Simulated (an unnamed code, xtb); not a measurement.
One start relaxed at several levels (xtb for GFN2-xTB, else the unnamed code in def2-TZVP with def2 ECPs; the unnamed code runs unrestricted): [Mo(O)3]+ (intended: bonds Mo1–O2, Mo1–O3, Mo1–O4), every atom displaced at random, sigma 0.20 A.

```xyz
4

Mo    -0.0195    -0.0146     0.1316
O      1.1729    -1.2206     0.4046
O     -1.6299    -0.2397    -0.5376
O      0.4764     1.4750     0.0014
```
Charge +1, spin multiplicity 2.

Bonds are judged by distance (1.2 times the sum of covalent radii, 1.32 for bridging hydrogen, 1.5 where pieces are held stiffly; atoms across a flat four-ring of two O, N, S or halogen bridges, and doubly bridged s-block atoms, are not joined).

The multiplicity alone is fixed; the levels may sit in different spatial states.

```csv
level,first stationary point,lowering from it (kcal/mol),final structure,point group,Mo–O bonds (Å),lowest mode (cm⁻¹),"rough cost (core-s, shared machine)"
GFN2-xTB,minimum,0.0,same bonds,C3v,1.670,222,-
B3LYP (VWN5)-D3(BJ),minimum,0.0,same bonds,Cs,1.667 to 1.837,205,200
```

Spin–orbit coupling is left out, which matters for heavy atoms. The multiplicity was held at 2; other spin states were not compared, and one may lie lower.
GFN2-xTB: This xTB method has no spin polarisation; the multiplicity only sets the occupations.
B3LYP (VWN5)-D3(BJ): At the end point <S²> = 0.77.
